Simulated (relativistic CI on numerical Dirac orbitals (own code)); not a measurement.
**Sensitivity of the levels of Cf⁴⁴⁺ to α and to the nuclear radius**

Method of calculation: Dirac-Coulomb-Breit CI, KLI orbitals optimised for each configuration, derivatives by finite differences, unscaled Slater integrals, QED left out (own radial code, finite nucleus).

Configuration list (outside the closed core [Ar] 3d10 4p6 4d10): 4s²4f⁸, 4s4f⁹, 4f¹⁰. Levels of other configurations are missing.

With x = (α/α₀)² − 1 an excitation energy changes as ω = ω₀ + qx; K = 2q/ω₀ is the relative enhancement. Terms are leading LS components, so labels can repeat. The field-shift factor is F = δν/δ⟨r²⟩ for the transition from the lowest level.

Lowest level 4s²4f⁸ ⁵G6.

| Level | ω₀ (cm⁻¹) | q (cm⁻¹) | F (GHz/fm²) |
| --- | --- | --- | --- |
| 4s²4f⁸ ³F4 | 15118.9 | -5649 | -0.314 |
| 4s²4f⁸ ³P2 | 57947.0 | 8117 | 2.63 |
| 4s²4f⁸ ⁷F5 | 108528.9 | 142900 | 20.8 |
| 4s²4f⁸ ³P0 | 109270.8 | 53370 | 9.64 |
| 4s²4f⁸ ⁷F6 | 119709.2 | 118000 | 18.1 |
| 4s²4f⁸ ⁷F3 | 123860.7 | 142200 | 21.1 |
| 4s²4f⁸ ⁵D1 | 148492.1 | 154400 | 23.3 |
| 4s²4f⁸ ⁵D4 | 150630.2 | 121200 | 19.4 |
| 4s²4f⁸ ³M10 | 155165.1 | 115200 | 19.4 |
| 4s²4f⁸ ³I7 | 161738.1 | 118600 | 19.7 |
| 4s²4f⁸ ³K8 | 177212.7 | 120700 | 20.5 |
| 4s²4f⁸ ³G5 | 180432.5 | 127600 | 21.3 |
| 4s²4f⁸ ³L9 | 185117.0 | 121400 | 21 |
| 4s²4f⁸ ³F3 | 191941.9 | 133700 | 22.3 |
| 4s²4f⁸ ³H6 | 194219.3 | 122800 | 21.2 |
| 4s²4f⁸ ³H5 | 195661.8 | 121500 | 21 |
| 4s²4f⁸ ³F2 | 204728.5 | 135900 | 22.9 |
| 4s²4f⁸ ³I7 | 207643.2 | 121000 | 21.5 |
| 4s²4f⁸ ⁵P2 | 223688.1 | 150200 | 25.3 |
| 4s²4f⁸ ⁵G4 | 224743.1 | 179600 | 28.9 |
| 4s²4f⁸ ⁵D3 | 230584.4 | 137800 | 24 |
| 4s²4f⁸ ⁵H6 | 234567.4 | 140400 | 24.6 |
| 4s²4f⁸ ³H4 | 238597.1 | 133000 | 23.7 |

At this charge energies of transitions that change n are usually good to better than 1 %, and those within a shell (Δn = 0) to a few per cent.

(1) Which transition from the lowest level has the largest |K|?

## Answers

(1) 4s²4f⁸ ⁷F5 at 108528.9 cm⁻¹, K = 2.63.
